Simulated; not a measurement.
Q: Valence configurations of Pa2+ (all share [Rn]). Method: scalar-relativistic Kohn-Sham, PBEsol, spin-polarised, spherical densities, finite nucleus; open shells are filled with parallel spins first (spin-orbit coupling, left out, can overturn this in heavy ions); Fermi nuclear charge, rms radius 5.6995 fm; computed with a radial shooting solver on a logarithmic mesh with Libxc functionals. Order these by energy: 5f1 6d1 7s0.5 7p0.5; 5f1.5 6d1 7p0.5; 5f0.5 6d1 7s1.5; 5f2 6d0.5 7s0.5; 5f1.5 6d1.5; 5f2 6d1; 5f3; 5f1 6d1 7s1; 5f1 6d1.5 7s0.5; 6d1 7s1.5 7p0.5.

A: From the lowest, in eV above it: 5f3 0.000; 5f2 6d0.5 7s0.5 0.276; 5f2 6d1 0.484; 5f1.5 6d1.5 1.293; 5f1 6d1.5 7s0.5 2.548; 5f1 6d1 7s1 2.603; 5f1.5 6d1 7p0.5 3.730; 5f1 6d1 7s0.5 7p0.5 5.268; 5f0.5 6d1 7s1.5 5.465; 6d1 7s1.5 7p0.5 11.482. NIST lists [Rn] 5f2 6d1 as the ground configuration; this level of theory puts 5f3 lower, by 0.484 eV. The energies are those of spherical high-spin densities, not of single terms.

Timing: 10 timed runs behind this took 0.42 to 0.46 s of wall time each (median 0.43 s), on one thread (processor not recorded).
